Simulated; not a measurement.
Reactions of `[OH][GeH2][C]#C[SiH](O)F`.

Gas-phase electronic energies from the program, PBE0-D4/def2-TZVP geometries. CCSD(T)/CBS is the MP2 limit (def2-TZVPP, def2-QZVPP) plus CCSD(T) − MP2 in def2-TZVPP, frozen cores. This one scheme is used for every species. Functionals use def2-TZVPP. For Ge outer-core shells are correlated without core-valence functions, which leaves a few kJ/mol of doubt a bond. Scalar relativity is left out up to krypton. Each species was taken in one conformer, which may not be the lowest.

```csv
reaction,PBE0-D4 (eV),CCSD/CBS(def2) (eV),B2PLYP (eV)
`[OH][GeH2][C]#C[SiH](O)F` + `N[SiH3]` → `O[SiH](F)N[SiH3]` + `C#[C][GeH2][OH]`,-0.35,-0.42,-0.36
`[OH][GeH2][C]#C[SiH](O)F` + H₂S → `O[SiH](F)S` + `C#[C][GeH2][OH]`,-0.22,-0.19,-0.17
`[OH][GeH2][C]#C[SiH](O)F` + `O[SiH2]F` → `O[SiH](F)O[SiH2]F` + `C#[C][GeH2][OH]`,-0.85,-0.98,-0.92
`[OH][GeH2][C]#C[SiH](O)F` + CH₃SH → `C[S][GeH2][OH]` + `C#C[SiH](O)F`,-0.36,-0.31,-0.30
`[OH][GeH2][C]#C[SiH](O)F` + H₂S → `[OH][GeH2][SH]` + `C#C[SiH](O)F`,-0.41,-0.36,-0.36
`[OH][GeH2][C]#C[SiH](O)F` + `O[SiH3]` → `O[SiH2]C#[C][GeH2][OH]` + `O[SiH2]F`,0.00,-0.01,-0.01
`[OH][GeH2][C]#C[SiH](O)F` + `N[SiH](O)O` → `[OH][GeH2][NH][SiH](O)O` + `C#C[SiH](O)F`,-0.18,-0.20,-0.16
`[OH][GeH2][C]#C[SiH](O)F` + `N[SiH](O)F` → `[OH][GeH2][NH][SiH](O)F` + `C#C[SiH](O)F`,-0.14,-0.17,-0.13
`[OH][GeH2][C]#C[SiH](O)F` + `C[SiH](O)O` → `C[SiH](O)[O][GeH2][OH]` + `C#C[SiH](O)F`,-0.40,-0.44,-0.42
`[OH][GeH2][C]#C[SiH](O)F` + `C[SiH2]O` → `O[SiH2]C[SiH](O)F` + `C#[C][GeH2][OH]`,0.15,0.17,0.24
```

(1) Give the CCSD(T)/CBS values in the same order. (Estimate.)

Largest T1 diagnostic: 0.013, for `C#C[SiH](O)F`.

Answers

(1) The program gave: -0.40, -0.19, -0.94, -0.33, -0.36, -0.01, -0.21, -0.18, -0.44, 0.16 eV.

Wall times of runs on species here (3 to 14 atoms): PBE0-D4/def2-TZVPP single point (22 runs), 0.25 to 12 s each on 2 to 4 threads, plus one NVIDIA H100 GPU for 6 of the runs; PBE0-D4/def2-TZVP vibrational analysis (14 runs), 2.9 s to 2.5 min each on 2 to 4 threads. They ran on various AMD EPYC, Arm Neoverse and Intel Xeon processors (where recorded). Some hosts and some GPUs were shared, so the times are rough. The program was a development build.
